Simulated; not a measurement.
trans-NiMe2(CO)2 (C4H6NiO2). The state is a singlet with charge 0. Geometry PBE0-D4/def2-SVP, basis def2-TZVP.

```
run  HOMO (eV)  LUMO (eV)
  A      -5.74      -3.15
  B      -9.54       0.05
  C      -5.95      -3.05
  D      -7.08      -2.21
```

LC-ωPBE has ω = 0.4 bohr⁻¹.

**Question.** The runs used LC-ωPBE, PBE, PBE0, r2SCAN. Estimate which is which.

**Answer.** A PBE (0 % exact exchange); B LC-ωPBE (range-separated); C r2SCAN (0 % exact exchange); D PBE0 (25 % exact exchange). Exact exchange lowers occupied and raises empty levels; among semilocal functionals meta-GGAs tend to open the gap a little, and such runs are hard to tell apart. The gap grows from 2.59 eV (PBE) to 9.59 eV (LC-ωPBE).

Cost: 4 timed runs behind this (inputs of 13 atoms) needed 6 to 14 s of wall time each, on 4 threads of Arm Neoverse N1. The hosts were shared with other jobs. The program was a development build.
